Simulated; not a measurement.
The numbers below are computed, except where a source is named.
Species: Mc I. Configuration: [Rn] 5f14 6d10 7s2 7p3 (a chosen configuration; the ground configuration is not known). Code: a radial shooting solver on a logarithmic mesh with Libxc functionals. Model: Dirac Kohn-Sham, LDA (Slater exchange, Perdew-Wang correlation), spin-unpolarised, spherical densities, finite nucleus; open shells are shared between the two j in proportion to 2j + 1; Fermi nuclear charge, rms radius 6.1 fm (estimated from 0.836 A^(1/3) + 0.57 fm).

Radial electron density D(r) = 4 pi r^2 rho(r):

```
   r/bohr * D(r) (the largest magnitude, 237, reaches the edge; | marks zero)
0.0005125 |         *
0.0006063 |            *
0.0007114 |              *
0.0008349 |                *
0.0009797 |                   *
 0.001159 |                      *
  0.00136 |                          *
 0.001596 |                             *
 0.001888 |                                 *
 0.002216 |                                     *
   0.0026 |                                         *
 0.003051 |                                            *
 0.003609 |                                               *
 0.004236 |                                                 *
 0.004971 |                                                 *
  0.00588 |                                                 *
   0.0069 |                                                *
 0.008097 |                                             *
 0.009502 |                                           *
  0.01124 |                                         *
  0.01319 |                                        *
  0.01548 |                                          *
  0.01831 |                                             *
  0.02149 |                                                 *
  0.02522 |                                                    *
  0.02959 |                                                     *
  0.03501 |                                                    *
  0.04108 |                                                *
  0.04821 |                                             *
  0.05703 |                                             *
  0.06692 |                                                 *
  0.07853 |                                                      *
  0.09216 |                                                      *
    0.109 |                                                *
   0.1279 |                                         *
   0.1501 |                                      *
   0.1776 |                                         *
   0.2084 |                                           *
   0.2446 |                                     *
    0.287 |                           *
   0.3395 |                   *
   0.3984 |                 *
   0.4676 |                  *
   0.5531 |                *
   0.6491 |             *
   0.7617 |         *
   0.8939 |      *
    1.057 |     *
    1.241 |   *
    1.456 |  *
    1.723 | *
    2.021 |*
    2.372 |*
    2.784 |*
    3.293 *
    3.864 *
    4.535 *
    5.364 *
    6.295 *
    7.387 *
    8.669 *
    10.26 *
    12.03 *
```

D(r) has 5 maxima, at r = 0.00513, 0.0294, 0.0858, 0.202, 0.464 bohr, and minima at 0.0129, 0.0514, 0.148, 0.395 bohr, inside which lie 2.30, 10.45, 30.38, 63.79 electrons.

The run behind this took 0.34 s on one thread (processor not recorded).
